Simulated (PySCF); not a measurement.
Choosing a molecule for a target property.

Species are written as SMILES; each is one conformer at its optimised geometry, gas phase, non-relativistic unless stated. Electronic properties by PySCF.

Dipoles, sizes and rotational constants follow the conformer. The torsions of the flexible species, by atom-mapped SMILES:
- `[CH3:1][SiH:2]([OH:3])[OH:4]`: H–O3–Si2–C1 149°, H–O4–Si2–C1 56°
- `[CH2:1]=[CH:2][CH2:3][P:4]([CH3:5])[CH:6]1[CH2:7][CH2:8][CH2:9]1`: C1–C2–C3–P4 -112°, C2–C3–P4–C5 74°, C3–P4–C6–C7 79°
- `[CH2:1]=[CH:2][c:3]1[cH:4][cH:5][c:6]([CH3:7])[c:8]([F:9])[p:10]1`: C1–C2–C3–C4 180°
- `[CH3:1][CH:2]=[P:3]1([C:4]([CH3:5])([CH3:6])[CH3:7])[CH:8]=[CH:9]1`: C2–P3–C4–C5 -74°
- `[CH2:1]=[C:2]([CH3:3])[c:4]1[cH:5][cH:6][c:7]([OH:8])[cH:9][cH:10]1`: C1–C2–C4–C5 -146°, H–O8–C7–C6 180°
- `[CH3:1][CH2:2][c:3]1[cH:4][cH:5][cH:6][c:7]([CH:8]=[O:9])[cH:10]1`: C1–C2–C3–C4 -91°, C6–C7–C8–O9 180°

The conformers of `C=CCP(C=C)CCC` and `C=P1(C(C)C)CC=CC1` aren't listed.

**Question.** Wanted: HOMO–LUMO gap between 5.5 eV and 6.5 eV (PBE0/pcSseg-1) and HOMO energy above -6.3 eV (PBE0/pcSseg-1), at GFN2-xTB geometries. Which candidate meets both?
A. `C1CCC1P(CC=C)C`
B. `C=P1(C(C)C)CC=CC1`
C. `C=C(C)C1=CC=C(O)C=C1`
D. `C=CCP(C=C)CCC`
E. `C[SiH](O)O`
F. `CC=P1(C(C)(C)C)C=C1`
G. `c1(C)ccc(pc1F)C=C`

**Answer.** C. Computed values:
```csv
species,HOMO–LUMO gap,HOMO energy
CC=P1(C(C)(C)C)C=C1,4.49 eV,-4.97 eV
c1(C)ccc(pc1F)C=C,4.64 eV,-6.68 eV
C=P1(C(C)C)CC=CC1,5.26 eV,-5.10 eV
C=C(C)C1=CC=C(O)C=C1,5.67 eV,-6.16 eV
C=CCP(C=C)CCC,6.07 eV,-6.37 eV
C1CCC1P(CC=C)C,6.87 eV,-6.56 eV
C[SiH](O)O,9.31 eV,-8.13 eV
```

**Question.** Wanted: smallest rotational constant above 2 GHz (GFN2-xTB) and dipole moment below 3 D (PBE0/pcSseg-1), at GFN2-xTB geometries. Which candidate meets both?
A. `CC=P1(C(C)(C)C)C=C1`
B. `C[SiH](O)O`
C. `CCc1cccc(C=O)c1`
D. `C=CCP(C)C1CCC1`

**Answer.** B. Computed values:
| species | smallest rotational constant | dipole moment |
| --- | --- | --- |
| C=CCP(C)C1CCC1 | 0.627 GHz | 1.21 D |
| CCc1cccc(C=O)c1 | 0.698 GHz | 3.41 D |
| CC=P1(C(C)(C)C)C=C1 | 0.910 GHz | 2.13 D |
| C[SiH](O)O | 3.668 GHz | 1.59 D |

Run times: 8 timed runs behind this (PBE0/pcSseg-1 NMR shielding; inputs of 10 to 24 atoms) took 6.7 s to 2.2 min of wall time each (median 50 s), on one thread of various Arm Neoverse and Intel Xeon processors (where recorded). Some hosts were shared with other jobs, which can slow a run.
